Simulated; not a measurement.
Program: an electronic-structure code. Geometries: PBE0-D4/def2-TZVP. ΔE: electronic, gas phase. CBS: MP2 limit from def2 TZ/QZ plus the TZ coupled-cluster correction, frozen cores. This one scheme is used for every species. Each species was taken in one conformer, which may not be the lowest.

Consider the redistribution: `N[SiH2]OCF` + `N[Si](O)(F)F` → `N[SiH](F)OCF` + `N[SiH](O)F`.

```csv
level,ΔE (kJ/mol)
CCSD/def2-TZVPP,-2.6
HF/CBS(def2),-2.6
```

Question: What does CCSD(T)/CBS give? (Best estimate.)

Answer: the program gave: -4.0 kJ/mol. The listed levels differ from it by 1.4, 1.4 kJ/mol.

Largest T1 diagnostic among the species: 0.011.

CCSD(T)/CBS has its own doubt, a few kJ/mol and more with outer-core shells, so smaller differences from it don't rank the levels.

Wall-clock times of runs on species here: PBE0-D4/def2-TZVP vibrational analysis (3 runs), 80 s to 1.8 min each. They ran on 2 to 4 threads of AMD EPYC 7B13 or AMD EPYC 7R13 (where recorded). Some shared hosts; development build.
